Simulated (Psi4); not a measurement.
zirconium atom (Zr), triplet (core potentials on Zr); SVWN/def2-SVP in Psi4.

Starting point, a job that works:

The Psi4 input:
```
memory 2 GB

molecule {
0 3
  Zr    0.00000000    0.00000000    0.00000000
}

set basis def2-svp
set reference uks

energy('svwn')
print_variables()
```

It converges to -46.97106 Eh.

Edit:
```diff
-}
```

Predict the outcome of the edited job.

The molecule block isn't closed. The program stops before any SCF cycle: `SyntaxError: '{' was never closed`.

Edit:
```diff
 set reference uks
+set scf_type dff
```

What happens when this is run?

scf_type has a value that isn't offered. The program stops before any SCF cycle: `Fatal Error: DFF is not a valid choice`.
